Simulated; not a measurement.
Gas-phase electronic energies from the program, PBE0-D4/def2-TZVP geometries. CCSD(T)/CBS adds triple-zeta CCSD(T) − MP2 to the extrapolated MP2 energy (def2 sets, frozen cores). This one scheme is used for every species. Elements past krypton have def2 core potentials. For In outer-core shells are correlated without core-valence functions, which leaves a few kJ/mol of doubt a bond. One conformer a species, not always the lowest.

`C[O][InH2]` + `CC(C)(C)N` → `CC(C)(C)[NH][InH2]` + CH₃OH  (ligand exchange at the In–O bond)

| species | MP2/CBS(def2) energy (Eh) |
| --- | --- |
| `C[O][InH2]` | -305.97603 |
| `CC(C)(C)N` | -213.45726 |
| `CC(C)(C)[NH][InH2]` | -403.84687 |
| CH₃OH | -115.58363 |

Question: Work out ΔE.

Answer: ΔE = (-403.84687) + (-115.58363) − (-305.97603) − (-213.45726) = 0.00279 Eh = +1.8 kcal/mol. CCSD(T)/CBS gives +2.6 kcal/mol.

Largest T1 diagnostic among the species: 0.017.

From BLYP to BHLYP (50 % exact exchange), in def2-TZVPP and without D4, ΔE moves by −1.0 kcal/mol. In def2-TZVPP, CCSD(T) changes the Hartree–Fock value by −4.3 kcal/mol (the triples alone add −0.6 kcal/mol) and MP2 changes it by −5.1 kcal/mol.

Wall-clock times of runs on species here: PBE0-D4/def2-TZVP vibrational analysis (3 runs), 29 s to 5.1 min each. They ran on 2 to 4 threads of Arm Neoverse V2 (where recorded). Some shared hosts; development build.
